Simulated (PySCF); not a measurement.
A geometry optimisation, step by step.

Compound: TaCp2(CN)2, C12H10N2Ta (doublet state).
Bonds: Ta1–C2, Ta1–C3, Ta1–C4, Ta1–C5, Ta1–C6, Ta1–C12, Ta1–C13, Ta1–C14, Ta1–C15, Ta1–C16, Ta1–C22, Ta1–C24, C2–C3, C2–C6, C3–C4, C4–C5, C5–C6, C12–C13, C12–C16, C13–C14, C14–C15, C15–C16, C22–N23, C24–N25. Hydrogens: H7 on C2; H8 on C3; H9 on C4; H10 on C5; H11 on C6; H17 on C12; H18 on C13; H19 on C14; H20 on C15; H21 on C16.

Computed by this run: PBE0-D3(BJ)/def2-SVP geometry optimisation, gas phase, def2 core potentials past Kr (PySCF 2.14.0); unrestricted, density fitting, grid level 1; the optimiser is geomeTRIC in internal coordinates, started from a GFN1-xTB structure with every atom displaced at random (about 0.03 Å). 7 of its 13 geometries are shown. The frame can shift and turn from step to step; on so coarse a grid that alone can change the energy by a few meV, and forces under 0.02 eV/Å are noise.

Step 0: E = -17108.2893 eV, largest atomic force 7.797 eV/Å
```
atom  x, y, z in Å  |  force x, y, z in eV/Å
Ta1     0.291   -0.075    0.013   -1.100   2.248  -0.820
C2     -1.562    0.145    1.464    0.900   0.496   0.676
C3     -0.686    1.169    1.782    4.244   0.461   1.530
C4      0.662    0.556    2.241   -6.439  -2.134  -1.515
C5      0.364   -0.869    2.161    1.790   1.365   2.348
C6     -0.937   -1.080    1.694   -0.433  -2.224   0.506
H7     -2.544    0.302    1.166   -1.994   0.143  -0.780
H8     -0.776    2.256    1.797   -0.439  -0.119  -0.346
H9      1.424    1.070    2.715    1.954   0.990   0.632
H10     1.062   -1.606    2.570   -0.248  -0.133  -0.467
H11    -1.422   -2.073    1.625    0.370   0.518  -0.167
C12    -1.398   -0.605   -1.521   -4.040   2.378   0.757
C13    -0.284   -1.134   -2.003    3.567  -3.090  -1.304
C14     0.633   -0.088   -2.249    3.191  -1.872  -2.243
C15    -0.021    1.088   -2.047   -0.814   4.364  -0.411
C16    -1.298    0.847   -1.563   -0.675  -1.877  -0.024
H17    -2.308   -1.123   -1.293   -0.501  -0.430   0.374
H18    -0.024   -2.199   -2.111   -0.252   0.381   0.033
H19     1.665   -0.217   -2.692   -1.219   0.194   0.686
H20     0.293    2.132   -2.252    0.369  -0.802   0.194
H21    -2.136    1.514   -1.398    0.163   0.336   0.285
C22     1.828    1.396   -0.018    3.779   4.665  -0.059
N23     2.624    2.326   -0.057   -3.605  -4.321   0.169
C24     1.788   -1.446   -0.026    5.428  -5.598  -0.012
N25     2.651   -2.322   -0.028   -3.998   4.060  -0.042
```

Step 2: E = -17110.0622 eV, largest atomic force 0.776 eV/Å
```
atom  x, y, z in Å  |  force x, y, z in eV/Å
Ta1     0.282   -0.058    0.001   -0.146   0.375  -0.416
C2     -1.563    0.157    1.517   -0.116  -0.077  -0.161
C3     -0.631    1.174    1.831    0.397   0.164   0.089
C4      0.561    0.545    2.290   -0.176   0.063   0.753
C5      0.353   -0.852    2.284    0.050   0.055   0.253
C6     -0.947   -1.104    1.776    0.064  -0.020   0.143
H7     -2.587    0.313    1.169    0.162  -0.057  -0.030
H8     -0.731    2.257    1.792   -0.271   0.001  -0.175
H9      1.410    1.085    2.712    0.103  -0.179  -0.299
H10     1.069   -1.588    2.640    0.018  -0.108  -0.169
H11    -1.401   -2.087    1.671   -0.019  -0.011  -0.090
C12    -1.450   -0.593   -1.580   -0.092   0.161  -0.160
C13    -0.255   -1.159   -2.073    0.378   0.081   0.136
C14     0.651   -0.087   -2.352   -0.241  -0.091  -0.226
C15    -0.030    1.140   -2.115   -0.317  -0.012   0.183
C16    -1.310    0.831   -1.607   -0.146  -0.419  -0.224
H17    -2.359   -1.127   -1.302    0.099  -0.052   0.095
H18     0.000   -2.213   -2.168   -0.123  -0.039  -0.005
H19     1.657   -0.202   -2.746    0.100   0.035   0.069
H20     0.333    2.153   -2.268    0.254  -0.040   0.025
H21    -2.116    1.524   -1.368    0.173   0.137   0.137
C22     1.825    1.440   -0.015   -0.215  -0.206   0.024
N23     2.593    2.315   -0.042    0.221   0.205   0.005
C24     1.863   -1.532   -0.032   -0.506   0.390   0.076
N25     2.673   -2.367   -0.046    0.351  -0.355  -0.033
```

Step 4: E = -17110.1609 eV, largest atomic force 0.278 eV/Å
```
atom  x, y, z in Å  |  force x, y, z in eV/Å
Ta1     0.269   -0.044   -0.006   -0.081   0.266   0.008
C2     -1.548    0.157    1.500    0.090  -0.065   0.011
C3     -0.620    1.185    1.829   -0.096  -0.022  -0.010
C4      0.550    0.558    2.339    0.054   0.032   0.029
C5      0.353   -0.839    2.315   -0.034  -0.107  -0.060
C6     -0.939   -1.100    1.786    0.050   0.067  -0.032
H7     -2.555    0.298    1.110   -0.006   0.029   0.016
H8     -0.766    2.259    1.724   -0.033   0.001   0.011
H9      1.451    1.071    2.669    0.007  -0.018  -0.029
H10     1.083   -1.593    2.604    0.006   0.011   0.025
H11    -1.382   -2.084    1.644    0.000   0.005   0.002
C12    -1.462   -0.593   -1.586    0.128  -0.142  -0.049
C13    -0.255   -1.161   -2.069   -0.093   0.052   0.085
C14     0.633   -0.089   -2.372    0.005   0.009   0.010
C15    -0.042    1.136   -2.109    0.046  -0.104  -0.008
C16    -1.325    0.824   -1.612   -0.044   0.072  -0.034
H17    -2.344   -1.143   -1.263    0.006  -0.017   0.009
H18    -0.020   -2.220   -2.158   -0.040  -0.007  -0.023
H19     1.654   -0.195   -2.735   -0.003   0.023   0.021
H20     0.377    2.133   -2.228    0.001   0.001  -0.017
H21    -2.083    1.545   -1.309    0.014   0.000   0.013
C22     1.814    1.450   -0.015    0.038  -0.007   0.014
N23     2.601    2.312   -0.031   -0.005  -0.010   0.004
C24     1.821   -1.529   -0.017   -0.049  -0.030   0.013
N25     2.625   -2.374   -0.038    0.037  -0.038  -0.008
```

Step 6: E = -17110.1659 eV, largest atomic force 0.219 eV/Å
```
atom  x, y, z in Å  |  force x, y, z in eV/Å
Ta1     0.267   -0.037   -0.007   -0.019   0.218   0.012
C2     -1.543    0.160    1.502   -0.040  -0.007  -0.009
C3     -0.622    1.191    1.833    0.035  -0.017   0.012
C4      0.555    0.567    2.337   -0.022  -0.046  -0.028
C5      0.360   -0.833    2.310    0.044   0.015  -0.016
C6     -0.930   -1.094    1.782    0.001  -0.059  -0.008
H7     -2.552    0.303    1.119   -0.008   0.006   0.006
H8     -0.782    2.264    1.732    0.003   0.001   0.011
H9      1.463    1.076    2.651   -0.002   0.016   0.015
H10     1.092   -1.584    2.598    0.003   0.009   0.012
H11    -1.372   -2.079    1.638   -0.001   0.001   0.005
C12    -1.462   -0.597   -1.584   -0.043   0.046   0.009
C13    -0.259   -1.162   -2.064    0.049  -0.061  -0.005
C14     0.630   -0.091   -2.370    0.037  -0.068   0.004
C15    -0.046    1.132   -2.114   -0.003   0.026  -0.004
C16    -1.331    0.823   -1.616    0.012  -0.042   0.015
H17    -2.339   -1.153   -1.254   -0.004   0.006  -0.005
H18    -0.033   -2.223   -2.158   -0.001   0.001  -0.003
H19     1.653   -0.193   -2.727    0.001  -0.001  -0.005
H20     0.375    2.127   -2.240   -0.013   0.003  -0.002
H21    -2.084    1.547   -1.308   -0.011  -0.005  -0.003
C22     1.822    1.448   -0.013    0.012  -0.032  -0.002
N23     2.617    2.303   -0.025    0.007   0.008  -0.001
C24     1.807   -1.538   -0.014   -0.045  -0.011  -0.012
N25     2.604   -2.391   -0.038    0.006  -0.008  -0.001
```

Step 8: E = -17110.1695 eV, largest atomic force 0.138 eV/Å
```
atom  x, y, z in Å  |  force x, y, z in eV/Å
Ta1     0.265   -0.022   -0.008   -0.035   0.133  -0.009
C2     -1.538    0.164    1.511   -0.021  -0.015   0.007
C3     -0.622    1.200    1.840    0.019  -0.002   0.004
C4      0.563    0.583    2.332    0.006  -0.045  -0.003
C5      0.378   -0.818    2.303    0.020   0.023   0.030
C6     -0.913   -1.088    1.782   -0.018  -0.017   0.015
H7     -2.553    0.307    1.143    0.007  -0.020  -0.011
H8     -0.796    2.272    1.752    0.019   0.001  -0.008
H9      1.471    1.096    2.641   -0.018   0.020   0.017
H10     1.117   -1.561    2.594    0.000  -0.007  -0.015
H11    -1.351   -2.075    1.641    0.003  -0.002  -0.001
C12    -1.466   -0.603   -1.579   -0.051   0.024   0.017
C13    -0.262   -1.169   -2.055    0.046  -0.027  -0.044
C14     0.625   -0.099   -2.370    0.003  -0.037   0.004
C15    -0.054    1.126   -2.123   -0.011   0.013   0.002
C16    -1.338    0.817   -1.621    0.026  -0.025   0.021
H17    -2.340   -1.159   -1.244   -0.007   0.014  -0.004
H18    -0.041   -2.230   -2.148    0.023   0.003   0.018
H19     1.649   -0.199   -2.725   -0.003  -0.013  -0.013
H20     0.361    2.121   -2.263    0.000   0.000   0.013
H21    -2.093    1.540   -1.314   -0.009   0.000  -0.012
C22     1.840    1.442   -0.021    0.006  -0.021  -0.007
N23     2.648    2.285   -0.034    0.005   0.007  -0.005
C24     1.779   -1.550   -0.018   -0.014   0.002  -0.018
N25     2.560   -2.417   -0.047    0.004  -0.007   0.004
```

Step 10: E = -17110.1714 eV, largest atomic force 0.053 eV/Å
```
atom  x, y, z in Å  |  force x, y, z in eV/Å
Ta1     0.264   -0.009   -0.009   -0.024   0.021   0.001
C2     -1.533    0.163    1.519    0.018  -0.001   0.012
C3     -0.621    1.206    1.843   -0.030  -0.006   0.005
C4      0.568    0.598    2.332    0.023  -0.004  -0.003
C5      0.396   -0.803    2.304   -0.011  -0.003   0.024
C6     -0.897   -1.084    1.789    0.001   0.012   0.005
H7     -2.550    0.296    1.154    0.005  -0.011  -0.010
H8     -0.801    2.277    1.757    0.009   0.001  -0.009
H9      1.470    1.121    2.644   -0.007   0.006  -0.001
H10     1.141   -1.541    2.592    0.000  -0.006  -0.011
H11    -1.327   -2.075    1.651    0.005  -0.002  -0.004
C12    -1.471   -0.609   -1.573    0.030  -0.033  -0.004
C13    -0.264   -1.176   -2.047   -0.045   0.019  -0.019
C14     0.618   -0.105   -2.371   -0.002   0.016   0.006
C15    -0.064    1.120   -2.128    0.004  -0.021  -0.011
C16    -1.346    0.809   -1.621   -0.003   0.014   0.009
H17    -2.345   -1.164   -1.234   -0.003   0.003   0.001
H18    -0.037   -2.236   -2.131    0.012   0.001   0.012
H19     1.640   -0.205   -2.730   -0.003  -0.005  -0.003
H20     0.347    2.117   -2.274    0.006  -0.002   0.006
H21    -2.105    1.530   -1.321    0.002   0.003  -0.006
C22     1.851    1.441   -0.037    0.008  -0.001   0.004
N23     2.666    2.276   -0.058   -0.003  -0.001  -0.003
C24     1.761   -1.553   -0.024    0.008   0.003  -0.003
N25     2.530   -2.430   -0.057    0.001  -0.003   0.003
```

Step 12: E = -17110.1718 eV, largest atomic force under 0.02 eV/Å
```
atom  x, y, z in Å  |  force x, y, z in eV/Å
Ta1     0.263   -0.006   -0.009    0.000  -0.015   0.003
C2     -1.530    0.159    1.522    0.001   0.005   0.001
C3     -0.623    1.207    1.842   -0.010  -0.005   0.005
C4      0.571    0.605    2.331    0.000   0.008  -0.004
C5      0.404   -0.797    2.307   -0.002  -0.001  -0.002
C6     -0.889   -1.084    1.795    0.008  -0.004  -0.003
H7     -2.547    0.284    1.154   -0.001   0.001   0.001
H8     -0.804    2.277    1.751   -0.001   0.000  -0.001
H9      1.469    1.134    2.641    0.002  -0.001  -0.003
H10     1.152   -1.533    2.591    0.001   0.002   0.002
H11    -1.313   -2.077    1.656    0.002   0.000   0.000
C12    -1.473   -0.615   -1.569    0.010  -0.002  -0.003
C13    -0.267   -1.179   -2.045   -0.017   0.003   0.000
C14     0.612   -0.107   -2.372    0.003   0.004   0.003
C15    -0.072    1.117   -2.130    0.001  -0.003  -0.006
C16    -1.351    0.804   -1.620   -0.004   0.004   0.001
H17    -2.346   -1.171   -1.226    0.001  -0.002   0.001
H18    -0.033   -2.239   -2.122   -0.001  -0.001   0.000
H19     1.634   -0.207   -2.735    0.000   0.001   0.002
H20     0.337    2.114   -2.276    0.001  -0.001  -0.001
H21    -2.113    1.524   -1.321    0.002   0.001   0.001
C22     1.849    1.445   -0.043    0.001   0.001   0.004
N23     2.664    2.281   -0.071   -0.001   0.000  -0.001
C24     1.763   -1.547   -0.025    0.004   0.003   0.000
N25     2.532   -2.425   -0.056    0.000   0.001   0.001
```

Q: Summarise the path.

A: The energy falls by 43.41 kcal/mol from step 0 to step 12; nine tenths of that is first reached at step 2. It falls at every step. The largest force goes from 7.797 to under 0.02 eV/Å. Among the bonds Ta1–C5 changes most, from 2.292 to 2.452 Å; the atoms move by 0.089 Å rms after alignment.

What follows is the cost of the whole optimisation. The run took 40 min on Arm Neoverse V2, one thread, shared host, and the process peaked at 2.1 GiB of memory.
